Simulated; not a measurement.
Input:

Input:
```yaml
crystal:
  periodic: [false, false, false]
  atoms:
    - {symbol: Mg, position_ang: [-0.00000000, -0.00000000, -0.69576168]}
    - {symbol: O, position_ang: [0.00000000, 0.00000000, 1.04364252]}
basis:
  gaussian:
    orbitals: def2-TZVPD
hamiltonian:
  xc: {name: wB97X-V}
total_charge: 1
magnetization: {spin_polarized: true, initial_magnetization: 1}
```

Q: Predict the final energy.

A: -274.90155 Eh (wB97X-V/def2-TZVPD). The basis has 75 functions.
